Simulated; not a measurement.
The gradient vanishes at this geometry of GeF2Cl2 (point group C2v).

```xyz
5

Ge     0.0623     0.0623     0.0073
F      1.7886     0.0947     0.1114
F      0.0947     1.7886     0.1114
Cl    -2.0813     0.1356    -0.1151
Cl     0.1356    -2.0813    -0.1151
```
Charge 0, spin multiplicity 1.

Task: A frequency calculation with PBE0/def2-TZVP, restricted follows. What does it show?

Result: First-order saddle, 153i cm⁻¹. Harmonic wavenumbers (cm⁻¹): 153i, 212, 229, 270, 369, 374, 420, 693, 727. The lowest imaginary mode moves mainly F2, F3. Stepping along it and relaxing lowers the energy by 2.07 eV: the bonds are kept, in a shape that is tetrahedral (that point against this one: Cl–Ge 2.10 against 2.15 Å; sorted bond angles differing by up to 68°), and the point group is then C2v (minimum).
